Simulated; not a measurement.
Consider the cleavage of the Si–Si bond: `[SiH3][SiH]1NCN1` + NH₃ → `N[SiH]1NCN1` + SiH₄.

Calculated with an electronic-structure code (gas phase, PBE0-D4/def2-TZVP geometries, no zero-point term in ΔE). CCSD(T)/CBS is the MP2 limit (def2-TZVPP, def2-QZVPP) plus CCSD(T) − MP2 in def2-TZVPP, frozen cores. This one scheme is used for every species. DFT in def2-TZVPP. B3LYP here is the variant with VWN-RPA as its local correlation; programs differ in this. One conformer a species, not always the lowest.

`[SiH3][SiH]1NCN1`:

Cartesian coordinates in Å:
```
Si -0.043 -0.384 -2.350
Si 0.313 0.514 -0.213
N -1.032 0.531 0.879
C -0.244 -0.174 1.899
N 0.868 -0.566 1.023
H -0.790 -1.668 -2.282
H -0.817 0.579 -3.185
H 1.263 -0.622 -3.027
H 1.070 1.803 -0.380
H -1.656 1.264 1.165
H -0.776 -1.039 2.316
H 0.070 0.479 2.727
H 1.775 -0.716 1.426
```

NH₃:

Cartesian coordinates in Å:
```
N 0.197 0.199 0.032
H 0.004 0.016 -0.945
H 0.480 -0.679 0.449
H -0.680 0.464 0.463
```

`N[SiH]1NCN1`:

Cartesian coordinates in Å:
```
N -2.029 0.569 -0.088
Si -0.610 -0.303 -0.413
N 0.413 -0.811 0.889
C 1.544 -0.047 0.350
N 0.847 0.539 -0.794
H -2.919 0.302 -0.472
H -2.097 1.303 0.596
H -1.082 -1.333 -1.379
H 0.588 -1.723 1.275
H 1.922 0.707 1.054
H 2.382 -0.691 0.049
H 1.042 1.485 -1.067
```

SiH₄:

```xyz
5

Si    0.000    0.000    0.000
H    -1.300    0.562   -0.443
H     0.792    1.058    0.676
H     0.750   -0.503   -1.179
H    -0.241   -1.118    0.946
```

```csv
level,ΔE (eV)
ωB97X-V,-1.00
ωB97M-V,-1.07
r2SCAN,-0.99
PBE0,-0.90
B3LYP,-1.02
HF/def2-QZVPP,-1.17
HF/CBS(def2),-1.18
MP2/CBS(def2),-1.08
```

Q: What does CCSD(T)/CBS give? (Best estimate.)

A: The calculation gave: -1.00 eV. The listed levels differ from it by 0.00, -0.07, 0.01, 0.10, -0.02, -0.17, -0.18, -0.08 eV.

Largest T1 diagnostic among the species: 0.012.

From PBE to PBE0 (25 % exact exchange), in def2-TZVPP and without D4, ΔE moves by −0.06 eV. In def2-TZVPP, CCSD(T) changes the Hartree–Fock value by +0.15 eV (the triples alone add +0.02 eV) and MP2 changes it by +0.08 eV.

CCSD(T)/CBS has its own doubt, a few kJ/mol and more with outer-core shells, so smaller differences from it don't rank the levels.

Wall-clock times of runs on species here (4 to 13 atoms): B97M-V/def2-TZVPP single point (2 runs), 1.2 to 2 s each on 2 threads; wB97X-V/def2-TZVPP single point (4 runs), 1.9 to 9 s each on 2 to 4 threads; wB97M-V/def2-TZVPP single point (4 runs), 1.9 to 13 s each on 2 to 4 threads; CCSD(T)/def2-QZVPP single point (2 runs), 10 to 12 s each on 2 threads; PBE0-D4/def2-TZVP relaxation (4 runs), 2 to 35 s each on 2 to 4 threads; CCSD(T)/def2-TZVPP single point (4 runs), 1 s to 3.6 min each on 2 to 4 threads. They ran on various AMD EPYC and Arm Neoverse processors (where recorded). Some hosts were shared, and the program was a development build.
